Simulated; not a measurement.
Program: an electronic-structure code.

The input (input.yaml):

```yaml
crystal:
  periodic: [false, false, false]
  atoms:
    - { symbol: Ga, position_ang: [-0.010732, -0.191487, 0.334508] }
    - { symbol: "N", position_ang: [0.017565, -0.389884, 2.115929] }
    - { symbol: H, position_ang: [-0.783016, -0.717248, 2.641366] }
    - { symbol: H, position_ang: [0.877537, -0.408426, 2.649119] }
    - { symbol: Cl, position_ang: [1.779505, 0.243978, -0.743751] }
    - { symbol: Cl, position_ang: [-1.826485, -0.427839, -0.762881] }
    - { symbol: H, position_ang: [-0.53916, 2.576431, 0.436202] }
    - { symbol: H, position_ang: [-0.485914, 2.328075, 1.154808] }
basis:
  gaussian: { orbitals: def2-SVP }
hamiltonian:
  xc: pbe0
  dispersion: d4
neb:
  order_check: false
  images: 2
  f_tol: 0.03
  max_iterations: 8
  climbing: true
  final_atoms:
    - { symbol: Ga, position: [-0.17741209, 0.70405378, -0.04232269] }
    - { symbol: "N", position: [-0.11228992, 0.30181468, 2.0147765] }
    - { symbol: H, position: [-0.82130409, -0.41004123, 2.202849] }
    - { symbol: H, position: [0.80732033, -0.0975595, 2.2137496] }
    - { symbol: Cl, position: [1.8232307, -0.06653411, -0.47625184] }
    - { symbol: Cl, position: [-1.76223567, -0.73478908, -0.49301043] }
    - { symbol: H, position: [-0.45942144, 2.22279649, -0.23326796] }
    - { symbol: H, position: [-0.26858781, 1.09385896, 2.63877781] }
  initial_path: idpp
```

Command:

```bash
$ dft run input.yaml --threads 2 --pin off --max-ram 3072MiB --backend cpu --events-out ev --progress --plain --runs-dir out
```

Question: What happens when this is run?

Answer: The program refused the input.

```
Error: 8 input errors — fix all and re-run
  1. invalid value for `neb.final_atoms`: atom 0 takes position alone, and under basis.gaussian position_ang alone
  2. invalid value for `neb.final_atoms`: atom 1 takes position alone, and under basis.gaussian position_ang alone
  3. invalid value for `neb.final_atoms`: atom 2 takes position alone, and under basis.gaussian position_ang alone
  4. invalid value for `neb.final_atoms`: atom 3 takes position alone, and under basis.gaussian position_ang alone
  5. invalid value for `neb.final_atoms`: atom 4 takes position alone, and under basis.gaussian position_ang alone
  6. invalid value for `neb.final_atoms`: atom 5 takes position alone, and under basis.gaussian position_ang alone
  7. invalid value for `neb.final_atoms`: atom 6 takes position alone, and under basis.gaussian position_ang alone
  8. invalid value for `neb.final_atoms`: atom 7 takes position alone, and under basis.gaussian position_ang alone
```

Timing: the PBE0-D4/def2-SVP path search behind this (8 atoms in its input) lasted 0.03 s of wall time on 2 threads of Arm Neoverse V1. The host was shared with other jobs. The program was a development build.
